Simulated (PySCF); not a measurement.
Isomers of C4H12BN, from PBE0-D3(BJ)/def2-SVP geometry optimisation, gas phase in PySCF. One conformer each, no zero-point energy, no frequencies.

Problem. Which is lower in electronic energy at this level?
A. `[CH3:1][NH:2][BH:3][CH:4]([CH3:5])[CH3:6]` with C1–N2–B3–C4 180°, N2–B3–C4–C5 1°: A = 6722, B = 1779, C = 1523 MHz, dipole 1.70 D
B. `CB(C)N(C)C`: A = 4184, B = 3021, C = 1835 MHz, dipole 1.31 D

Solution. B. That is `CN(C)B(C)C`, 4.9 kcal/mol below the other.

| SMILES | mapped SMILES | E (Eh) | relative (kcal/mol) | relative (kJ/mol) | dipole (D) |
| --- | --- | --- | --- | --- | --- |
| CB(C)N(C)C | [CH3:1][B:2]([CH3:3])[N:4]([CH3:5])[CH3:6] | -238.84232 | 0.0 | 0.0 | 1.31 |
| CNBC(C)C | [CH3:1][NH:2][BH:3][CH:4]([CH3:5])[CH3:6] | -238.83452 | 4.9 | 20.5 | 1.70 |

As drawn, the higher has an N–H bond, which the lower lacks.

Time and hardware: of two timed runs behind this (PBE0-D3(BJ)/def2-SVP geometry optimisation; inputs of 18 atoms), the shorter needed 31 s of wall time and the longer 68 s, on one thread (processor not recorded).
